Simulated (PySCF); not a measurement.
## Computed properties of Ge(H)(Me)2(OH) (C2H8GeO), SMILES [CH3][GeH]([CH3])[OH]

Ge(H)(Me)2(OH) (C₂H₈GeO), SMILES [CH3][GeH]([CH3])[OH]. Coordinates come from a B3LYP-D3(BJ)/def2-SVP optimisation. The values are those of a single conformer. All values are computed for the isolated molecule unless a solvent is named; none is compared with measurement here.

**Structure.** The optimised structure has Cs symmetry. All 30 harmonic modes at B3LYP-D3(BJ)/def2-SVP (PySCF) are real, so it is a minimum. With heavy atoms numbered as in [GeH:1]([CH3:2])([CH3:3])[OH:4], the shortest bond between them is Ge1–O4 at 1.800 Å and the longest Ge1–C3 at 1.963 Å.

**Vibrations.** The strongest infrared lines (harmonic, unscaled, degenerate partners summed) lie at 2136 cm⁻¹ (148 km/mol, H 99 %), 904 cm⁻¹ (122 km/mol, H 90 %, O 8 %), 141 cm⁻¹ (71 km/mol, H 92 %). The softest mode is at 112 cm⁻¹ and the zero-point energy is 58.8 kcal/mol.

**Electronic structure.** B3LYP/def2-TZVP (PySCF) places the frontier levels at -7.63 and 0.32 eV, a gap of 7.95 eV, and gives a dipole moment of 2.15 D and a mean polarisability of 59.1 bohr³. PBE/def2-TZVP (PySCF) at the same geometry gives -6.36 and -0.19 eV, so its gap is 1.78 eV narrower. An orbital gap is neither the optical nor the fundamental gap.

**Excitations.** TDA-ωB97X/def2-SVPD (PySCF) has S1 at 7.27 eV (170 nm, f = 0.045, weak); the most intense of the 10 singlets computed lies at 9.33 eV (f = 0.26). T1 (TDA) is at 6.93 eV, 0.34 eV under S1. TDA-PBE/def2-SVPD (PySCF) puts S1 at 6.07 eV. No vertical singlet excitation falls in the visible range (under 3.1 eV).

**NMR.** GIAO shifts at PBE0/pcSseg-1 (PySCF) (non-relativistic, atoms alike by connectivity averaged): ¹³C at 4.4 ppm against TMS; ¹H from 0.0 to 5.4 ppm against TMS.
